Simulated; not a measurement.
`F[SiH](F)[AlH2]` + `[OH][Ga]([OH])[CH2]F` → `FC[SiH](F)[AlH2]` + `[OH][Ga]([OH])[F]`  (redistribution)

Program: an electronic-structure code. Geometries: PBE0-D4/def2-TZVP. ΔE: electronic, gas phase. CCSD(T)/CBS adds triple-zeta CCSD(T) − MP2 to the extrapolated MP2 energy (def2 sets, frozen cores). DFT in def2-TZVPP. For Ga outer-core shells are correlated without core-valence functions, which leaves a few kJ/mol of doubt a bond. Scalar relativity is left out up to krypton. Each species was taken in one conformer, which may not be the lowest.

```
               species  PBE energy (Eh)
     `F[SiH](F)[AlH2]`       -733.13833
`[OH][Ga]([OH])[CH2]F`      -2215.24501
    `FC[SiH](F)[AlH2]`       -772.33342
   `[OH][Ga]([OH])[F]`      -2176.02721
```

Q: Work out ΔE.

A: ΔE = (-772.33342) + (-2176.02721) − (-733.13833) − (-2215.24501) = 0.02271 Eh = +59.6 kJ/mol. CCSD(T)/CBS gives +69.5 kJ/mol.

Largest T1 diagnostic among the species: 0.014.

Wall times of runs on species here: PBE0-D4/def2-TZVP vibrational analysis (3 runs), 66 s to 3.3 min each. They ran on 2 to 4 threads of Intel Xeon at 2.5 GHz (where recorded). Some shared hosts; development build.
